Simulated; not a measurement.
Removal energies from the francium ion Fr2+, [Hg] 6p5, by Delta-SCF beside the eigenvalue of the level emptied. All-electron calculation, scalar-relativistic Kohn-Sham, LDA (Slater exchange, Perdew-Wang correlation), spin-polarised, spherical densities, finite nucleus; Fermi nuclear charge, rms radius of each element as measured or else 0.836 A^(1/3) + 0.57 fm. Program: a radial shooting solver on a logarithmic mesh with Libxc functionals. Open shells are filled with parallel spins first.

| removed from | final configuration | Delta-SCF (eV) | -eigenvalue (eV) |
|---|---|---|---|
| 6p | [Hg] 6p4 | 31.498 | 26.736 |
| 6s | [Xe] 4f14 5d10 6s1 6p5 | 49.496 | 43.864 |
| 5d | [Xe] 4f14 5d9 6s2 6p5 | 81.981 | 73.791 |
| 5p | [Kr] 4d10 4f14 5s2 5p5 5d10 6s2 6p5 | 169.02 | 159.78 |

Time and hardware: 5 timed runs behind this needed 0.4 to 0.42 s of wall time each (median 0.41 s), on one thread (processor not recorded).
